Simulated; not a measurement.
Results of a calculation; reference values are marked as such.
The berkelium ion Bk83+, configuration [Ne] 3s2 3p2 (the NIST ground configuration). Level of theory: scalar-relativistic Kohn-Sham, LB94 model potential, spin-polarised, spherical densities, finite nucleus; open shells are filled with parallel spins first (spin-orbit coupling, left out, can overturn this in heavy ions); Fermi nuclear charge, rms radius 5.82 fm (estimated from 0.836 A^(1/3) + 0.57 fm) (a radial shooting solver on a logarithmic mesh with Libxc functionals).

Normalised radial functions P(r) = r R(r), r in bohr:

| r | 3p down |
|---|---|
| 0.001217 | 0.0393 |
| 0.001676 | 0.0649 |
| 0.002309 | 0.1068 |
| 0.003179 | 0.1747 |
| 0.004378 | 0.2825 |
| 0.006029 | 0.4488 |
| 0.008303 | 0.6936 |
| 0.01143 | 1.0277 |
| 0.01575 | 1.4280 |
| 0.02169 | 1.7950 |
| 0.02986 | 1.9104 |
| 0.04113 | 1.4548 |
| 0.05664 | 0.2005 |
| 0.07799 | -1.5869 |
| 0.1074 | -2.9229 |
| 0.1479 | -2.8090 |
| 0.2037 | -1.5278 |
| 0.2805 | -0.4203 |
| 0.3863 | -0.0474 |

3p down (empty): eigenvalue -12079.9 eV, 1 radial node at r = 0.0589 bohr, <r> = 0.130 bohr, 90 % of the charge inside 0.193 bohr.

Time and hardware: the run behind this took 0.14 s on one thread (processor not recorded).
